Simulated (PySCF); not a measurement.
The aim was a calculation of C$_{4}$H$_{6}$O$_{2}$ (SMILES C=CC(=O)OC), singlet, at a GFN2-xTB geometry with TPSS/6-31G (PySCF).

Input for PySCF:
```python
from pyscf import gto, scf, dft

mol = gto.M(
    atom='''
C     2.439994   -0.431866    0.124903
C     1.192428   -0.837716   -0.059250
C     0.059999    0.108950    0.026023
O     0.144549    1.288556    0.259653
O    -1.105628   -0.520622   -0.194095
C    -2.270445    0.287744   -0.138128
H     2.644645    0.604275    0.341222
H     3.279588   -1.102963    0.067587
H     0.928086   -1.861042   -0.278193
H    -2.366439    0.746475    0.848347
H    -2.218541    1.079822   -0.888260
H    -3.110570   -0.372716   -0.336454
''',
    basis='6-31g',
    charge=0,
    spin=0,
    verbose=4,
)

mf = dft.RKS(mol)
mf.xc = 'tpss,lyp'
mf.kernel()
```

The log (banner, timings and long lists left out):

```
PySCF version 2.14.0

[INPUT] verbose = 4
[INPUT] num. atoms = 12
[INPUT] num. electrons = 46
[INPUT] charge = 0
[INPUT] spin (= nelec alpha-beta = 2S) = 0
[INPUT] symmetry False subgroup None
[INPUT] Mole.unit = angstrom
[INPUT] Symbol           X                Y                Z      unit          X                Y                Z       unit  Magmom
[...]
nuclear repulsion = 228.558154215324
number of shells = 42
number of NR pGTOs = 156
number of NR cGTOs = 66
basis = 6-31g
ecp = {}

******** <class 'pyscf.dft.rks.RKS'> ********
method = RKS
initial guess = minao
damping factor = 0
level_shift factor = 0
DIIS = <class 'pyscf.scf.diis.CDIIS'>
diis_start_cycle = 1
diis_space = 8
diis_damp = 0
SCF conv_tol = 1e-09
SCF conv_tol_grad = None
SCF max_cycles = 50
direct_scf = True
direct_scf_tol = 1e-13
XC library pyscf.dft.libxc version 7.1.2
    S. Lehtola, C. Steigemann, M. J. T. Oliveira, and M. A. L. Marques,  SoftwareX 7, 1–5 (2018)
XC functionals = tpss,lyp
    J. Tao, J. P. Perdew, V. N. Staroverov, and G. E. Scuseria,  Phys. Rev. Lett. 91, 146401 (2003)
    J. P. Perdew, J. Tao, V. N. Staroverov, and G. E. Scuseria,  J. Chem. Phys. 120, 6898 (2004)
    C. Lee, W. Yang, and R. G. Parr,  Phys. Rev. B 37, 785 (1988)
    B. Miehlich, A. Savin, H. Stoll, and H. Preuss,  Chem. Phys. Lett. 157, 200 (1989)
radial grids:
    Treutler-Ahlrichs [JCP 102, 346 (1995); DOI:10.1063/1.469408] (M4) radial grids

becke partition: Becke, JCP 88, 2547 (1988); DOI:10.1063/1.454033
pruning grids: <function nwchem_prune>
grids dens level: 3
symmetrized grids: False
atomic radii adjust function: <function treutler_atomic_radii_adjust>
small_rho_cutoff = 0
Set gradient conv threshold to 3.16228e-05
Initial guess from minao.
tot grids = 143488
init E= -307.150774270945
[...]
cycle= 1 E= -306.248197125975  delta_E= 0.903  |g|= 1.01  |ddm|= 3.46
[...]
cycle= 2 E= -305.318145452338  delta_E= 0.93  |g|= 2.27  |ddm|= 3.71
[...]
cycle= 3 E= -306.367534097803  delta_E= -1.05  |g|= 0.642  |ddm|= 3.21
[...]
cycle= 4 E= -306.451998116236  delta_E= -0.0845  |g|= 0.152  |ddm|= 0.673
[...]
cycle= 5 E= -306.455772889766  delta_E= -0.00377  |g|= 0.0627  |ddm|= 0.186
[...]
cycle= 6 E= -306.456765696011  delta_E= -0.000993  |g|= 0.0157  |ddm|= 0.0756
[...]
cycle= 7 E= -306.456819351801  delta_E= -5.37e-05  |g|= 0.00782  |ddm|= 0.0233
[...]
cycle= 8 E= -306.456837122071  delta_E= -1.78e-05  |g|= 0.00169  |ddm|= 0.00862
[...]
cycle= 9 E= -306.456837858773  delta_E= -7.37e-07  |g|= 0.00023  |ddm|= 0.00233
[...]
cycle= 10 E= -306.456837875419  delta_E= -1.66e-08  |g|= 3.41e-05  |ddm|= 0.000462
[...]
cycle= 11 E= -306.456837875719  delta_E= -2.99e-10  |g|= 1.77e-05  |ddm|= 6.44e-05
[...]
Extra cycle  E= -306.456837875632  delta_E= 8.63e-11  |g|= 2.52e-05  |ddm|= 4.42e-05
converged SCF energy = -306.456837875632
```

Task: Diagnose this run.

Result: The correlation part of another functional was typed. The run ends without an error, but with the wrong result: -306.45684 Eh against -306.41878 Eh for the correct input (-23.88 kcal/mol). Signs: functional in use tpss,lyp in place of tpss. Mend: 'tpss'.
```diff
 mf = dft.RKS(mol)
-mf.xc = 'tpss,lyp'
+mf.xc = 'tpss'
 mf.kernel()
```
